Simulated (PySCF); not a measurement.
Telling isomers of C5H10FNSi2 apart by NMR

How the numbers were obtained: geometry: GFN2-xTB, σ from GIAO-PBE0/pcSseg-1, in PySCF (no relativistic terms, fast rotation and ring inversion assumed for equivalent nuclei, a single conformation, gas phase).

Scale: ¹H and ¹³C vs TMS (reference shieldings calculated alike). Splittings of carbon signals by F and P are missing where no couplings were computed. Where no couplings were computed, multiplicities follow the n + 1 count of equivalent neighbours, and m marks all less simple cases (inequivalent or close neighbours, rings, F or P nearby). Shifts are as computed. Against solution values, carbons near 30 ppm lie about +3 ppm off and those near 130 ppm about +5 ppm. Of 1211 compounds with measured shifts, 218 miss one by over three times the rms of a fit or turn the order of signals round; such compounds aren't used in these exercises.

(1) Tabulate the signals of `N#C[C@@]1(F)CCC[SiH2][SiH2]1`, `C[C@H]([SiH3])[SiH2]/C(C#N)=C\F`, `N#CC1(F)[SiH2]CCC[SiH2]1` and their relative energies.

(2) What is the quickest way to tell N#C[C@@]1(F)CCC[SiH2][SiH2]1 from N#CC1(F)[SiH2]CCC[SiH2]1?

(3) What is the quickest way to tell N#C[C@@]1(F)CCC[SiH2][SiH2]1 from C[C@H]([SiH3])[SiH2]/C(C#N)=C\F?

(4) What is the quickest way to tell C[C@H]([SiH3])[SiH2]/C(C#N)=C\F from N#CC1(F)[SiH2]CCC[SiH2]1?

Results:

(1) 
```tsv
SMILES	carbon types	δC	δH	E rel. (kcal/mol)
N#C[C@@]1(F)CCC[SiH2][SiH2]1	2×C 3×CH2	124.9, 81.2, 42.4, 22.2, 10.3	4.32 (m, 1H), 4.18 (m, 1H), 4.15 (m, 1H), 3.99 (m, 1H), 2.75 (m, 1H), 2.08 (m, 1H), 1.98 (m, 1H), 1.58 (m, 1H), 1.45 (m, 1H), 0.70 (m, 1H)	2.4
C[C@H]([SiH3])[SiH2]/C(C#N)=C\F	2×C 2×CH 1×CH3	180.8, 120.0, 98.1, 13.9, 0.1	7.78 (m, 1H), 4.65 (m, 1H), 4.49 (m, 1H), 3.90 (d, 3H), 1.35 (d, 3H), 0.66 (m, 1H)	15.5
N#CC1(F)[SiH2]CCC[SiH2]1	2×C 3×CH2	123.7, 75.2, 25.1, 13.5	4.65 (m, 2H), 4.41 (m, 2H), 2.41 (m, 1H), 1.48 (m, 1H), 1.15 (m, 2H), 0.95 (m, 2H)	0.0
```

Energies are electronic energies at PBE0/pcSseg-1 on these geometries, without zero-point or thermal terms, each for the one conformer computed, which needn't be the lowest.

(2) Count the carbon signals: 5 against 4. The first has an sp3 CH2 in a ring at 42.4 ppm, the second a fully substituted sp3 carbon bonded to F and 2 Si, α to a nitrile (C) at 75.2 ppm. Their most deshielded carbons lie at 124.9 and 123.7 ppm.

(3) Both give the same number of carbon signals, but DEPT or the intensities differ. The first has an sp3 CH2 in a ring at 42.4 ppm, the second an alkene CH at 180.8 ppm. Their most deshielded carbons lie at 124.9 and 180.8 ppm. In the proton spectra the most deshielded non-exchanging signals are 4.32 (m, 1H) and 7.78 (m, 1H).

(4) Count the carbon signals: 5 against 4. The first has an alkene CH at 180.8 ppm, the second an sp3 CH2 in a ring at 25.1 ppm. Their most deshielded carbons lie at 180.8 and 123.7 ppm. In the proton spectra the most deshielded non-exchanging signals are 7.78 (m, 1H) and 4.65 (m, 2H).

Timing: 3 timed runs behind this (PBE0/pcSseg-1 NMR shielding; inputs of 19 atoms) needed 28 s to 2.3 min of wall time each, on one thread of AMD EPYC 9R45 or Intel Xeon at 2.5 GHz. The hosts were shared with other jobs.
